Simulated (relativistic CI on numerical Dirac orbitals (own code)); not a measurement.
## Mt LXI: q coefficients and field-shift factors

Method of calculation: Dirac-Coulomb-Breit CI, separate exchange-only KLI orbitals for each configuration, derivatives by finite differences, unscaled Slater integrals, QED left out (own radial code, finite nucleus).

Configurations in the expansion (outside the closed core [Ar] 3d10 4p6): 4s2 4d10 4f3, 4s2 4d10 4f2 5s, 4s2 4d10 4f2 5p, 4s2 4d10 4f 5s2, 4s 4d10 4f4, 4s2 4d10 4f 5s 5p, 4s2 4d10 4f2 5d, 4s2 4d9 4f2 5s2. Levels of other configurations are missing.

With x = (α/α₀)² − 1 an excitation energy changes as ω = ω₀ + qx; K = 2q/ω₀ is the relative enhancement. Terms are leading LS components, so labels can repeat. The field-shift factor is F = δν/δ⟨r²⟩ for the transition from the lowest level.

Lowest level 4s2 4d10 4f3 4I°_9/2.

| Level | ω₀ (cm⁻¹) | q (cm⁻¹) | K | F (GHz/fm²) |
| --- | --- | --- | --- | --- |
| 4s2 4d10 4f3 2D°_3/2 | 85290 | 4562 | 0.107 | 5.65 |
| 4s2 4d10 4f3 2F°_5/2 | 139245 | 9298 | 0.134 | 10.3 |
| 4s2 4d10 4f3 4I°_11/2 | 288813 | 288000 | 1.99 | 87.3 |
| 4s2 4d10 4f3 2G°_9/2 | 330879 | 284900 | 1.72 | 88.9 |
| 4s2 4d10 4f3 2K°_13/2 | 360518 | 289300 | 1.61 | 92.3 |
| 4s2 4d10 4f3 4F°_5/2 | 365382 | 291500 | 1.6 | 92.2 |
| 4s2 4d10 4f3 2G°_7/2 | 368036 | 289000 | 1.57 | 92 |
| 4s2 4d10 4f3 4S°_3/2 | 368092 | 292800 | 1.59 | 92.5 |
| 4s2 4d10 4f3 2L°_15/2 | 397810 | 284900 | 1.43 | 93.8 |
| 4s2 4d10 4f3 4G°_7/2 | 408907 | 297300 | 1.45 | 96.3 |
| 4s2 4d10 4f3 4D°_5/2 | 431530 | 289700 | 1.34 | 95.6 |
| 4s2 4d10 4f3 4D°_1/2 | 431705 | 290800 | 1.35 | 96.1 |
| 4s2 4d10 4f3 2I°_11/2 | 432603 | 286600 | 1.33 | 95.7 |
| 4s2 4d10 4f3 4D°_3/2 | 432654 | 289300 | 1.34 | 95.7 |
| 4s2 4d10 4f3 2H°_9/2 | 468162 | 301200 | 1.29 | 101 |
| 4s2 4d10 4f3 2F°_7/2 | 596839 | 326000 | 1.09 | 115 |
| 4s2 4d10 4f3 4I°_13/2 | 608993 | 568700 | 1.87 | 175 |
| 4s2 4d10 4f3 2H°_9/2 | 654383 | 574900 | 1.76 | 179 |
| 4s2 4d10 4f3 4I°_15/2 | 663580 | 573900 | 1.73 | 180 |
| 4s2 4d10 4f3 2H°_11/2 | 666103 | 572800 | 1.72 | 179 |
| 4s2 4d10 4f3 4F°_7/2 | 670436 | 575000 | 1.72 | 179 |
| 4s2 4d10 4f3 4S°_3/2 | 681842 | 579000 | 1.7 | 181 |
| 4s2 4d10 4f3 2D°_5/2 | 706902 | 579600 | 1.64 | 183 |

At this charge energies of transitions that change n are usually good to better than 1 %, and those within a shell (Δn = 0) to a few per cent.
